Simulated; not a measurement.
Results of a calculation; reference values are marked as such.
Kinetic energies: the exact non-interacting value of the Kohn-Sham orbitals and orbital-free approximations, as 100 (|E| - |E exact|)/|E exact|, negative where the magnitude is too small. Species: La54+ [He] 2s1; Rf4+ [Rn] 5f14; In2+ [Kr] 4d10 5s1; Cr [Ar] 3d5 4s1. Code: a radial shooting solver on a logarithmic mesh with Libxc functionals. Model: non-relativistic Kohn-Sham, PBE, spin-polarised, spherical densities, point nucleus. Every spin shell is full or empty, so the densities are truly spherical. Functionals are evaluated on that one density, not self-consistently.

functional,La54+,Rf4+,In2+,Cr
exact (hartree),3596.61,34333.0,5738.95,1043.36
Thomas-Fermi,-9.97,-4.23,-5.32,-6.70
von Weizsacker,-7.68,-67.60,-58.16,-46.58
TF + vW/9,+0.29,-0.63,-0.67,-0.77
APBEK,+0.05,+0.06,+0.13,+0.09
revAPBEK,+0.85,+0.18,+0.31,+0.37
Perdew 92,+0.31,-0.62,-0.66,-0.76
Pearson,-4.12,-0.75,-0.92,-1.36
LKT,+54.31,+14.43,+19.35,+25.85
PG1,+47.16,+11.22,+15.21,+20.64
DePristo-Kress,-0.19,-0.19,-0.08,-0.08

Time and hardware: 4 timed runs behind this needed 0.05 to 0.23 s of wall time each, on one thread (processor not recorded).
